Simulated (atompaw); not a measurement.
## Logarithmic derivatives: C (Z = 6), PAW (atompaw)

atompaw 4.2.0.5 input, output lines left out:

```
C 6
GGA-PBE loggrid 1500 logderivrange -5 5 251
2 2 0 0 0 0
2 1 0
0 0 0
c
v
v
1
2.90 2.60 2.60 2.20
y
-0.75
n
y
0.05
n
custom rrkj vanderbiltortho besselshape
bessel
2.90
2.90
2.90
2.90
```

The phase is arctan(r·u′/u) with u = r·R(r), unwrapped; energies in Ry, scanned from -5 to 5 Ry. A pole is an energy at which the radial function vanishes at the test radius. The pseudo phase is shifted by a multiple of π to meet the all-electron one at the reference energy, and phase errors are pseudo minus all-electron; the curves can meet again beyond the range given. Levels narrower than the energy grid can be missing from the lists of poles.

Q: For each channel, where are the poles, and over which energies does the pseudopotential scatter like the atom?

A:

```csv
channel,radius (bohr),reference energy (Ry),"poles, all-electron","poles, pseudo",unbroken range about the reference energy with phases within 0.05 rad,phase error 1 Ry above the reference energy (rad)
s,2.92,-2.97,"-2.87, 1.67","-2.87, 1.79",below 3.6,+0.002
p,2.92,-2.33,"-2.23, 1.62","-2.23, 2.08",-2.4 to 1.9,+0.027
```

Phases in the s channel:

```json
{"E (Ry)": "-5.00", "all-electron": "1.378", "pseudo": "1.379"}
{"E (Ry)": "-4.52", "all-electron": "1.359", "pseudo": "1.361"}
{"E (Ry)": "-4.04", "all-electron": "1.330", "pseudo": "1.332"}
{"E (Ry)": "-3.56", "all-electron": "1.271", "pseudo": "1.273"}
{"E (Ry)": "-3.08", "all-electron": "0.445", "pseudo": "0.452"}
{"E (Ry)": "-2.60", "all-electron": "-1.745", "pseudo": "-1.744"}
{"E (Ry)": "-2.12", "all-electron": "-1.848", "pseudo": "-1.847"}
{"E (Ry)": "-1.64", "all-electron": "-1.955", "pseudo": "-1.954"}
{"E (Ry)": "-1.16", "all-electron": "-2.160", "pseudo": "-2.159"}
{"E (Ry)": "-0.68", "all-electron": "-2.784", "pseudo": "-2.784"}
{"E (Ry)": "-0.20", "all-electron": "-3.964", "pseudo": "-3.958"}
{"E (Ry)": "0.28", "all-electron": "-4.412", "pseudo": "-4.404"}
{"E (Ry)": "0.76", "all-electron": "-4.574", "pseudo": "-4.566"}
{"E (Ry)": "1.24", "all-electron": "-4.660", "pseudo": "-4.650"}
{"E (Ry)": "1.72", "all-electron": "-4.718", "pseudo": "-4.705"}
{"E (Ry)": "2.20", "all-electron": "-4.766", "pseudo": "-4.750"}
{"E (Ry)": "2.68", "all-electron": "-4.814", "pseudo": "-4.793"}
{"E (Ry)": "3.16", "all-electron": "-4.871", "pseudo": "-4.841"}
{"E (Ry)": "3.64", "all-electron": "-4.958", "pseudo": "-4.910"}
{"E (Ry)": "4.12", "all-electron": "-5.136", "pseudo": "-5.039"}
{"E (Ry)": "4.60", "all-electron": "-5.744", "pseudo": "-5.447"}
```

Cost: the atompaw run behind this took 0.3 s on one thread (processor not recorded).
